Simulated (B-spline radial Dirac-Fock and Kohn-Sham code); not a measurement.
# Binding energies of Lr⁺

System: lawrencium as Lr⁺, [Rn] 5f14 6d2 (an excited configuration); nuclear rms radius 5.9465 fm (A = 266).

The run's input, task.json:

```json
{"items": [{
  "Z": 103,
  "q": 1,
  "cfg": [[1, 0, 2], [2, 0, 2], [2, 1, 6], [3, 0, 2], [3, 1, 6], [3, 2, 10], [4, 0, 2], [4, 1, 6], [4, 2, 10], [4, 3, 14], [5, 0, 2], [5, 1, 6], [5, 2, 10], [5, 3, 14], [6, 0, 2], [6, 1, 6], [6, 2, 2]],
  "A": 266,
  "rrms": 5.9465,
  "do": ["binding"]
}]}
```

Run with: `python xray_run.py task.json out`

The computed values come from a radial atomic solver: Dirac-Fock ΔSCF + Breit + QED. Correlation energy is missing from these numbers. Energies are counted from the vacuum level.

All terms are in eV, carry their sign (relaxation lowers the binding energy) and add up to the binding energy; ⟨r⟩ is the mean radius of the orbital in the initial state.

```
subshell  −ε (Koopmans)  relaxation    Gaunt  retardation      QED  binding energy  ⟨r⟩ (bohr)
       K       154192.3     -120.34  -796.18        77.60  -385.78        152967.6       0.011
      L1        30339.9      -73.32  -103.61         8.49   -69.05         30102.4       0.047
      L2        29361.2      -80.17  -172.53        14.48    -9.85         29113.1       0.037
      L3        22525.0      -71.28  -101.50        25.89    -9.93         22368.2       0.049
      M1         8024.8      -43.93   -21.75         1.91   -16.10          7945.0       0.123
      M2         7573.8      -45.90   -35.52         2.34    -2.81          7491.9       0.115
      M3         5939.3      -40.97   -20.32         5.47    -2.84          5880.7       0.136
      M4         5246.9      -45.18   -15.64         1.62     0.97          5188.7       0.117
      M5         4942.6      -43.68   -11.10         1.76     0.26          4889.8       0.123
      N1         2228.1      -23.31    -5.41         0.48    -4.47          2195.4       0.265
      N2         2015.7      -23.64    -8.87         0.55    -0.69          1983.1       0.262
      N3         1561.3      -21.00    -4.56         1.39    -0.73          1536.4       0.301
      N4         1229.3      -21.55    -2.86         0.25     0.28          1205.5       0.294
      N5         1149.7      -20.82    -1.72         0.30     0.10          1127.6       0.305
      N6          712.7      -22.14    -0.25        -0.11     0.29           690.5       0.287
      N7          690.4      -21.75     0.28        -0.10     0.21           669.1       0.292
      O1          544.0      -11.42    -1.33         0.11    -1.22           530.1       0.540
      O2          452.9      -11.07    -2.13         0.11    -0.17           439.6       0.555
      O3          333.4       -9.36    -0.96         0.33    -0.17           323.3       0.635
      O4          198.7       -8.44    -0.43         0.03     0.07           189.9       0.691
      O5          180.6       -7.93    -0.18         0.04     0.03           172.6       0.719
      O6          27.92       -5.49     0.12        -0.03     0.04           22.56       0.963
      O7          24.98       -5.19     0.18        -0.03     0.03           19.98       0.998
      P1          88.98       -3.37    -0.24         0.02    -0.26           85.12       1.195
      P2          58.85       -2.91    -0.34         0.01    -0.03           55.59       1.312
      P3          38.45       -1.96    -0.11         0.04    -0.02           36.41       1.592
    P4,5           9.82       -0.41     0.00         0.00     0.00            9.41       2.927
```

For the deepest level, K (1s), the Breit terms make up -0.470 % of the binding energy, QED -0.252 % and orbital relaxation -0.079 %.

Spin-orbit splittings: 2p 6745.0 eV, 3p 1611.2 eV, 3d 298.9 eV, 4p 446.7 eV, 4d 77.89 eV, 4f 21.41 eV, 5p 116.3 eV, 5d 17.36 eV.
